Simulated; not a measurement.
Consider the formal exchange of groups at the Se–C bond: `CO/C=C\[SeH]` + `F[SiH2]F` → `F[SiH](F)[SeH]` + `C=COC`.

Gas-phase electronic energies from the program, PBE0-D4/def2-TZVP geometries. CCSD(T)/CBS adds triple-zeta CCSD(T) − MP2 to the extrapolated MP2 energy (def2 sets, frozen cores). This one scheme is used for every species. Functionals use def2-TZVPP. B3LYP here is the variant with VWN-RPA as its local correlation; programs differ in this. For Se outer-core shells are correlated without core-valence functions, which leaves a few kJ/mol of doubt a bond. Scalar relativity is left out up to krypton. Each species was taken in one conformer, which may not be the lowest.

`CO/C=C\[SeH]`:

Cartesian coordinates in Å:
```
C 1.076 1.158 1.234
O 0.535 0.655 0.034
C -0.484 -0.219 0.181
C -0.937 -0.937 -0.839
Se -0.167 -0.802 -2.563
H 1.829 1.894 0.958
H 0.305 1.645 1.841
H 1.548 0.362 1.820
H -0.931 -0.287 1.170
H -1.779 -1.599 -0.707
H -0.997 -1.870 -3.130
```

`F[SiH2]F`:

Z-matrix (Å, degrees):
```
Si
F 1 1.586
F 1 1.586 2 108.0
H 1 1.474 2 108.5 3 117.4
H 1 1.474 2 108.5 3 -117.4
```

`F[SiH](F)[SeH]`:

```xyz
6

F    -1.067    1.151    0.705
Si    0.220    0.503    0.045
F     1.168    0.122    1.257
Se   -0.309   -1.303   -1.183
H     0.889    1.499   -0.808
H    -0.903   -1.971   -0.015
```

`C=COC`:

```xyz
10

C    -0.660   -0.809   -1.000
C     0.080    0.295   -1.047
O     0.645    0.958   -0.023
C     0.430    0.424    1.262
H    -0.906   -1.326   -0.083
H    -1.041   -1.217   -1.926
H     0.309    0.790   -1.985
H     0.950    1.076    1.960
H    -0.638    0.402    1.505
H     0.832   -0.592    1.338
```

```
             level  ΔE (kcal/mol)  difference from CCSD(T)/CBS
            PBE-D4          -26.4                          0.4
           PBE0-D4          -27.2                         -0.4
          B3LYP-D4          -25.8                          1.0
            B2PLYP          -25.6                          1.2
               PBE          -26.3                          0.5
SCS-MP2/def2-TZVPP          -24.2                          2.6
   CCSD/def2-TZVPP          -25.4                          1.4
CCSD(T)/def2-TZVPP          -25.2                          1.6
      HF/CBS(def2)          -26.3                          0.5
    CCSD/CBS(def2)          -27.0                         -0.2
       CCSD(T)/CBS          -26.8                            0
```

Largest T1 diagnostic among the species: 0.012.

From PBE to PBE0 (25 % exact exchange), in def2-TZVPP and without D4, ΔE moves by −0.8 kcal/mol. In def2-TZVPP, CCSD(T) changes the Hartree–Fock value by +1.2 kcal/mol (the triples alone add +0.2 kcal/mol) and MP2 changes it by +1.3 kcal/mol.

CCSD(T)/CBS has its own doubt, a few kJ/mol and more with outer-core shells, so smaller differences from it don't rank the levels.

Wall times of runs on species here (5 to 11 atoms): PBE-D4/def2-TZVPP single point (4 runs), 0.55 to 3.2 s each; PBE0-D4/def2-TZVPP single point (4 runs), 0.6 to 3.7 s each; B3LYP-D4/def2-TZVPP single point (4 runs), 0.75 to 7 s each; PBE0-D4/def2-TZVP relaxation (4 runs), 2.6 to 39 s each; PBE0-D4/def2-TZVP vibrational analysis (3 runs), 4.1 s to 2.3 min each; CCSD(T)/def2-TZVPP single point (4 runs), 1.7 s to 2.6 min each. They ran on 2 to 4 threads of Arm Neoverse V2 or Intel Xeon Platinum 8488C (where recorded). Some hosts were shared, and the program was a development build.
